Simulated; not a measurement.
def2 core potentials replace the inner electrons of Sn.

Species: drum (HSn)5(tert-butylSn)O6(HCO2)6 (charge 0, multiplicity 1).

Question: Give a relaxed geometry from PBE-D3(BJ)/def2-SVP.

Answer: the end point of this relaxation.
Bond lengths and short contacts (Å; the Sn–Sn entries are non-bonded contacts across the four-membered Sn2O2 rings): Sn1–O2 2.155, Sn1–O6 2.155, Sn1–O7 2.141, Sn1–Sn8 3.283, Sn1–Sn12 3.283, Sn1–O13 2.248, Sn1–O34 2.248, Sn1–C42 2.220, O2–Sn3 2.126, O2–Sn8 2.140, Sn3–O4 2.132, Sn3–Sn8 3.262, Sn3–O9 2.134, Sn3–Sn10 3.271, Sn3–O18 2.217, Sn3–O21 2.216, Sn3–H37 1.718, O4–Sn5 2.133, O4–Sn10 2.145, Sn5–O6 2.127, Sn5–Sn10 3.271, Sn5–O11 2.134, Sn5–Sn12 3.262, Sn5–O26 2.216, Sn5–O29 2.217, Sn5–H38 1.718, O6–Sn12 2.140, O7–Sn8 2.128, O7–Sn12 2.128, Sn8–O9 2.133, Sn8–O14 2.208, Sn8–O17 2.216, Sn8–H39 1.719, O9–Sn10 2.128, Sn10–O11 2.128, Sn10–O22 2.213, Sn10–O25 2.213, Sn10–H40 1.718, O11–Sn12 2.133, Sn12–O30 2.216, Sn12–O33 2.207, Sn12–H41 1.719, O13–C15 1.263, O14–C15 1.267, C15–H16 1.121, O17–C19 1.265, O18–C19 1.266, C19–H20 1.120, O21–C23 1.265, O22–C23 1.266, C23–H24 1.120, O25–C27 1.266, O26–C27 1.265, C27–H28 1.120, O29–C31 1.266, O30–C31 1.265, C31–H32 1.120, O33–C35 1.268, O34–C35 1.263, C35–H36 1.121 (the first ones only). Bond angles (°): O2–Sn1–O6 104.6, O2–Sn1–O7 77.8, O2–Sn1–Sn8 40.0, O2–Sn1–Sn12 99.9, O2–Sn1–O13 86.3, O2–Sn1–O34 158.1, O2–Sn1–C42 100.9, O6–Sn1–O7 77.7, O6–Sn1–Sn8 99.9, O6–Sn1–Sn12 40.0, O6–Sn1–O13 158.1, O6–Sn1–O34 86.3, O6–Sn1–C42 100.8, O7–Sn1–Sn8 39.6, O7–Sn1–Sn12 39.6, O7–Sn1–O13 86.3, O7–Sn1–O34 86.2, O7–Sn1–C42 177.7, Sn8–Sn1–Sn12 72.7, Sn8–Sn1–O13 76.1, Sn8–Sn1–O34 120.2, Sn8–Sn1–C42 139.6, Sn12–Sn1–O13 120.2, Sn12–Sn1–O34 76.1, Sn12–Sn1–C42 139.5, O13–Sn1–O34 77.7, O13–Sn1–C42 95.6, O34–Sn1–C42 95.5, Sn1–O2–Sn3 132.1, Sn1–O2–Sn8 99.7, Sn3–O2–Sn8 99.7, O2–Sn3–O4 104.8, O2–Sn3–Sn8 40.3, O2–Sn3–O9 78.7, O2–Sn3–Sn10 100.7, O2–Sn3–O18 86.2, O2–Sn3–O21 160.4, O2–Sn3–H37 101.6, O4–Sn3–Sn8 100.2, O4–Sn3–O9 78.3, O4–Sn3–Sn10 40.3, O4–Sn3–O18 160.1, O4–Sn3–O21 86.2, O4–Sn3–H37 101.4, Sn8–Sn3–O9 40.1, Sn8–Sn3–Sn10 73.1, Sn8–Sn3–O18 77.3, Sn8–Sn3–O21 122.6, Sn8–Sn3–H37 140.3, O9–Sn3–Sn10 39.8, O9–Sn3–O18 87.9, O9–Sn3–O21 87.9, O9–Sn3–H37 179.6, Sn10–Sn3–O18 122.2, Sn10–Sn3–O21 77.0, Sn10–Sn3–H37 139.8, O18–Sn3–O21 79.0, O18–Sn3–H37 92.3, O21–Sn3–H37 91.8, Sn3–O4–Sn5 133.0 (the first ones only).
